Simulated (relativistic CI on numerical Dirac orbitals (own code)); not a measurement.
Radial parameters of Ds⁹⁺

Method of calculation: Dirac-Coulomb-Breit CI, orbitals from a KLI potential per configuration, a model potential for QED, unscaled Slater integrals (own radial code, finite nucleus).

Slater integrals F^k, G^k are unscaled and averaged over j, outside the closed core [Xe] 4f14 5d10 6s2; ζ comes from projecting the Hamiltonian with its Breit term on Σ l·s of the shell.

- 5f14 6p6 6d: ζ(6d) = 12709 cm⁻¹; <r>(6d) = 1.454, <r^2>(6d) = 2.354 (bohr units).
- 5f14 6p6 6f: ζ(6f) = 972.54 cm⁻¹; <r>(6f) = 2.047, <r^2>(6f) = 4.68 (bohr units).
- 5f14 6p6 7p: ζ(7p) = 58955 cm⁻¹; <r>(7p) = 2.217, <r^2>(7p) = 5.448 (bohr units).

In this model ζ of a weakly bound d, f or g electron outside closed shells comes out too small, for d by up to a factor of two or three and at times with the wrong sign; that of an outer p electron is too small as well.

Averages of the first 10 configurations, taken without configuration mixing, which lowers the lowest level and can move excited configurations by several eV; other configurations of the list can lie among them:

```
Configuration  Parity  States  Average energy above the lowest level (eV)
  5f14 6p6 6d    even      10                                         2.4
  5f14 6p6 7s    even       2                                        16.1
  5f14 6p6 6f     odd      14                                        49.8
  5f14 6p6 7p     odd       6                                        36.4
 5f14 6p5 6d2     odd     270                                        65.9
  5f14 6p6 6g    even      18                                        86.0
  5f14 6p6 7d    even      10                                        58.3
  5f14 6p6 8s    even       2                                        61.7
 5f13 6p6 6d2     odd     630                                        69.2
  5f14 6p6 5g    even      18                                        69.5
```

Time and hardware: the calculation behind this took 2.8 s of wall time on one thread of Intel Xeon Platinum 8259CL (Skylake/Cascade Lake). The host was shared with other jobs, which can slow a run.
